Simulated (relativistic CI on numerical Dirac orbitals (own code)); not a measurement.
**Line list: Electric-dipole lines, Lr LVIII**

Computed by Dirac-Coulomb-Breit CI, KLI orbitals optimised for each configuration, a model potential for QED, unscaled Slater integrals (own radial code, finite nucleus).

Configurations in the expansion (outside the closed core [Ar] 3d10): 4s2.4p6.4d10, 4s2.4p6.4d9.4f, 4s2.4p5.4d10.4f, 4s.4p6.4d10.4f, 4s2.4p6.4d9.5s, 4s2.4p6.4d9.5p, 4s2.4p6.4d9.5d, 4s2.4p5.4d10.5s, 4p6.4d10.4f2, 4p6.4d9.4f3, 4p5.4d10.4f3, 4p6.4d9.4f2.5s, 4p6.4d9.4f2.5p, 4p6.4d9.4f2.5d. Double excitations out of closed p, d and f shells are left out; levels of such configurations are missing from the list, as are those of other unlisted configurations, and high levels can miss mixing partners. These lack a partner that the ground configuration has and come out too high: 4s2.4p5.4d10.5s.

```csv
λ vac (Å),Lower,Upper,A (s⁻¹),log gf,S velocity/length
8.5653,4s2.4p6.4d10 1S_0 [1],4s2.4p5.4d10.5s 1P°_1 [51],2.23e+13,-0.13,0.93
9.2475,4s2.4p6.4d10 1S_0 [1],4s2.4p6.4d9.5p 1P°_1 [44],1.67e+13,-0.19,0.97
14.628,4s2.4p6.4d9.4f 3P°_2 [17],4s2.4p5.4d10.4f 3D_3 [40],9.52e+12,0.33,0.94
14.670,4s2.4p6.4d9.4f 3H°_5 [18],4s2.4p5.4d10.4f 3G_4 [41],1.66e+13,0.68,0.94
14.684,4s2.4p6.4d9.4f 3H°_4 [14],4s2.4p5.4d10.4f 3G_3 [38],1.73e+13,0.59,0.95
14.785,4s2.4p6.4d9.4f 3G°_4 [20],4s2.4p5.4d10.4f 3G_4 [41],7.64e+12,0.35,0.96
14.801,4s2.4p6.4d9.4f 3F°_3 [19],4s2.4p5.4d10.4f 3D_3 [40],9.78e+12,0.35,0.96
16.869,4s2.4p5.4d10.4f 3G_5 [26],4s.4p6.4d10.4f 3F°_4 [58],1.13e+13,0.64,0.97
16.876,4s2.4p5.4d10.4f 3G_4 [23],4s.4p6.4d10.4f 3F°_3 [57],1.17e+13,0.54,0.96
25.175,4s2.4p6.4d10 1S_0 [1],4s2.4p6.4d9.4f 1P°_1 [21],1.17e+13,0.52,0.72
29.767,4s2.4p6.4d9.4f 3H°_5 [4],4s2.4p5.4d10.4f 3G_4 [23],2.77e+12,0.52,0.88
29.788,4s2.4p6.4d9.4f 3H°_6 [8],4s2.4p5.4d10.4f 3G_5 [26],2.68e+12,0.59,0.89
29.828,4s2.4p6.4d9.4f 3G°_5 [11],4s2.4p5.4d10.4f 3F_4 [28],2.01e+12,0.38,0.88
29.891,4s2.4p6.4d9.4f 3G°_4 [7],4s2.4p5.4d10.4f 3F_3 [25],2.19e+12,0.31,0.89
30.126,4s2.4p6.4d9.4f 3F°_3 [6],4s2.4p5.4d10.4f 3D_2 [24],1.54e+12,0.02,0.89
34.482,4s2.4p6.4d9.5p 3F°_2 [36],4s2.4p6.4d9.5d 3G_3 [66],3.25e+12,0.61,1.02
34.555,4s2.4p6.4d9.5p 3F°_3 [33],4s2.4p6.4d9.5d 3G_4 [53],3.24e+12,0.72,1.02
39.695,4s2.4p6.4d9.5s 3D_2 [35],4s2.4p6.4d9.5p 3F°_3 [49],2.11e+12,0.54,1.01
39.706,4s2.4p6.4d9.5s 3D_3 [30],4s2.4p6.4d9.5p 3F°_4 [42],2.12e+12,0.65,1.01
67.438,4s2.4p6.4d9.5p 3F°_4 [42],4s2.4p6.4d9.5d 3G_5 [60],6.11e+11,0.66,1.00
```

Terms are leading LS components. Brackets give the number of a level in order of energy, since labels repeat. The list gives strong lines, with weight on those to low levels, among the lowest 200 of 2548 levels, so that lines to higher ones, which can be the strongest, are missing. Levels whose partners in the same complex of configurations lie outside the list can be far off, and so can their lines. Rates are taken at the computed energies, electric ones in the length gauge. A velocity-to-length ratio far from 1 marks an uncertain rate.

At this charge energies of transitions that change n are usually good to better than 1 %, and those within a shell (Δn = 0) to a few per cent.

LS names give the leading component of a level, which can be under half, so a name can repeat, a term be missing and a line seem to break the LS rules.

Time and hardware: the run behind this needed 3.4 s (wall time) on one thread of Arm Neoverse N1. The host was shared with other jobs, which can slow a run.
